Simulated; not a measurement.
`[SH][K]` + H₂O → `[OH][K]` + H₂S at 700 K and 1 bar (formal hydrolysis of a K–S bond).

Program: an electronic-structure code. Geometries: PBE0-D4/def2-TZVP. ΔE: electronic, gas phase. CCSD(T)/CBS is the MP2 limit (def2-TZVPP, def2-QZVPP) plus CCSD(T) − MP2 in def2-TZVPP, frozen cores. This one scheme is used for every species. For K outer-core shells are correlated without core-valence functions, which leaves a few kJ/mol of doubt a bond. Scalar relativity is left out up to krypton.

```json
{"species": "`[SH][K]`", "CCSD(T)/CBS energy (Eh)": "-997.85519", "H − E (kJ/mol)": "51.5", "S (J/(mol·K))": "309.5"}
{"species": "H₂O", "CCSD(T)/CBS energy (Eh)": "-76.37941", "H − E (kJ/mol)": "80.5", "S (J/(mol·K))": "218.4"}
{"species": "`[OH][K]`", "CCSD(T)/CBS energy (Eh)": "-675.23723", "H − E (kJ/mol)": "62.4", "S (J/(mol·K))": "278.5"}
{"species": "H₂S", "CCSD(T)/CBS energy (Eh)": "-398.97279", "H − E (kJ/mol)": "64.8", "S (J/(mol·K))": "236.9"}
```

H − E and S are ideal-gas, rigid-rotor, harmonic terms from PBE0-D4/def2-TZVP. 1 Eh = 2625.50 kJ/mol, R = 8.31446 J/(mol·K).

Problem. By hand: ΔE, ΔH, ΔS and ΔG.

Solution. ΔE = (-675.23723) + (-398.97279) − (-997.85519) − (-76.37941) = 0.02458 Eh = 64.5 kJ/mol. Δ(H − E) = 62.4 + 64.8 − 51.5 − 80.5 = -4.8, so ΔH = 59.7 kJ/mol. ΔS = 278.5 + 236.9 − 309.5 − 218.4 = -12.5 J/(mol·K). ΔG = 59.7 − 700 × (-12.5)/1000 = 68.5 kJ/mol.

Problem. By hand: the equilibrium constant, and the temperature at which ΔG would vanish if ΔH and ΔS stayed fixed.

Solution. log₁₀ K = −ΔG/(RT ln 10) = -5.1. ΔH and −TΔS have one sign here, so there is no such temperature.

The number of gas molecules stays the same, so ΔS is small and ΔH decides. A doubt of 5 kJ/mol in ΔE shifts log₁₀ K by 0.4 here. These are equilibria of isolated gas molecules and say nothing of rates. Largest T1 diagnostic: 0.011 (customary marks: 0.02 for closed shells, 0.045 for open ones).

Wall-clock times of runs on species here (3 atoms): PBE0-D4/def2-TZVPP single point (4 runs), 0.2 to 1.7 s each; CCSD(T)/def2-TZVPP single point (4 runs), 0.3 to 2.3 s each; PBE0-D4/def2-TZVP relaxation (4 runs), 0.6 to 7.5 s each; PBE0-D4/def2-TZVP vibrational analysis (4 runs), 0.8 to 11 s each; CCSD(T)/def2-QZVPP single point (4 runs), 1.4 to 13 s each. They ran on 2 threads of AMD EPYC 7R13 (where recorded). Some hosts were shared with other jobs. The program was a development build.
